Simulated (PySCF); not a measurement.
OsCp(CO)2(SiH3), C₇H₈O₂OsSi (singlet state).
SMILES: `[O+]#[C-]->[Os+]1234([SiH3])(<-[C-]#[O+])<-[cH]5[cH]->1[cH]->2[cH-]->3[cH]->45`

The closed-shell ground state was solved at several levels (PySCF, density fitting, gas phase). Geometry: PBE0-D3(BJ)/def2-SVP; no solvent, vibrations or thermal averaging. Atoms past krypton carry effective core potentials; spin–orbit coupling is left out.

```
                          level  basis functions  total energy (Eh)  HOMO (eV)  LUMO (eV)  gap (eV)  dipole (D)
PBE0/pcSseg-1 (def2-TZVP on Os)              257          -801.6559      -6.89      -0.83      6.06        4.83
            CAM-B3LYP/def2-SVPD              309          -801.6449      -8.04       0.18      8.22        4.73
```

(1) What might KT2/pcSseg-1 (def2-TZVP on Os) (257 basis functions) give for the same quantities?

(2) Over all these levels, which gives the widest orbital gap and which the narrowest?

(3) How far do the dipole and the HOMO energy spread over the levels?

Results:

(1) Total energy -812.4220 Eh, HOMO -5.93 eV, LUMO -1.79 eV, gap 4.14 eV, dipole 4.81 D.

(2) CAM-B3LYP/def2-SVPD (range-separated hybrid) has the widest, 8.22 eV, and KT2/pcSseg-1 (def2-TZVP on Os) (GGA) the narrowest, 4.14 eV. Functional and basis both differ between the two, so the spread mixes both effects.

(3) The dipole runs from 4.73 to 4.83 D (mean 4.79 D) and the HOMO from -8.04 to -5.93 eV.

Wall times with 19 atoms in the input: PBE0/pcSseg-1 Os:def2-TZVP NMR shielding, 1.8 min; KT2/pcSseg-1 Os:def2-TZVP NMR shielding, 1.8 min; TDDFT CAM-B3LYP/def2-SVPD, 4.1 min. They ran on one thread of Arm Neoverse V1. This isn't a like-for-like benchmark. The hosts were shared with other jobs.
